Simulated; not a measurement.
Pa48+, 43 electrons, occupied as [Kr] 4d7 (the NIST ground configuration). All-electron calculation, non-relativistic Kohn-Sham, TPSS, spin-polarised, spherical densities, point nucleus; open shells are filled with parallel spins first (spin-orbit coupling, left out, can overturn this in heavy ions); meta-GGA in the generalised Kohn-Sham scheme; relativity is left out, which matters for an element this heavy. Program: a radial shooting solver on a logarithmic mesh with Libxc functionals.

Unscreened Slater integrals over Kohn-Sham orbitals (eV). They are taken over the spin-up orbitals. Empty in this configuration: 5s.

integral,value
"F0(4d,4d)",75.839
"F2(4d,4d)",38.776
"F4(4d,4d)",26.473
"F0(4d,4p)",74.190
"F2(4d,4p)",37.970
"G1(4d,4p)",45.791
"G3(4d,4p)",29.737
"F0(4d,4s)",73.641
"G2(4d,4s)",34.797
"F0(4d,5s)",50.727
"G2(4d,5s)",5.1287
"F0(4p,4p)",72.921
"F2(4p,4p)",38.105
"F0(4p,4s)",72.414
"G1(4p,4s)",48.667
"F0(4p,5s)",50.305
"G1(4p,5s)",5.1210
"F0(4s,4s)",71.971
"F0(4s,5s)",50.146
"G0(4s,5s)",3.7778
"F0(5s,5s)",42.231

Derived for the open shells (J is the average intra-shell exchange parameter used in DFT+U). 4d: Racah B = F2/49 - 5 F4/441 = 0.4912 eV, C = 35 F4/441 = 2.101 eV, C/B = 4.28, F4/F2 = 0.683, J = (F2 + F4)/14 = 4.661 eV.

Run time: the run behind this took 0.19 s of wall time on one thread (processor not recorded).
